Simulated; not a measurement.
Valence configurations of the astatine ion At2+. Method: scalar-relativistic Kohn-Sham, r2SCAN, spin-unpolarised, spherical densities, finite nucleus; meta-GGA in the generalised Kohn-Sham scheme; Fermi nuclear charge, rms radius 5.5391 fm; computed with a radial shooting solver on a logarithmic mesh with Libxc functionals. Energies are relative to [Hg] 6p3; eigenvalues in eV.

| valence | E (eV) | e(4f) | e(5d) | e(6p) | e(6s) |
|---|---|---|---|---|---|
| [Hg] 6p3 | 0.000 | -215.92 | -59.721 | -23.257 | -37.812 |
| [Xe] 4f14 5d9 6s2 6p4 | 38.139 | -223.10 | -64.765 | -24.910 | -40.254 |
| [Xe] 4f14 5d10 6p5 | 29.340 | -219.48 | -62.882 | -24.812 | - |
| [Xe] 4f14 5d10 6s1 6p4 | 14.609 | -217.72 | -61.327 | -24.061 | -38.740 |
| [Xe] 4f14 5d9.5 6s0.5 6p5 | 41.203 | -222.15 | -64.588 | -25.242 | -40.381 |
| [Xe] 4f14 5d9 6s1 6p5 | 53.538 | -224.84 | -66.294 | -25.662 | -41.132 |
| [Xe] 4f14 5d8 6s2 6p5 | 79.658 | -230.28 | -69.706 | -26.480 | -42.589 |
| [Xe] 4f13 5d10 6s2 6p4 | 202.77 | -238.14 | -67.155 | -25.107 | -40.653 |
| [Xe] 4f14 5d10 6s1.5 6p3.5 | 7.289 | -216.83 | -60.531 | -23.667 | -38.284 |
| [Xe] 4f13 5d9 6s2 6p5 | 246.53 | -245.46 | -72.223 | -26.694 | -43.023 |

NIST lists [Hg] 6p3 as the ground configuration; this level of theory agrees among the configurations tried. The energies are those of spherical spin-averaged densities, not of single terms.

Cost: 10 timed runs behind this took 0.16 to 0.19 s of wall time each (median 0.19 s), on one thread (processor not recorded).
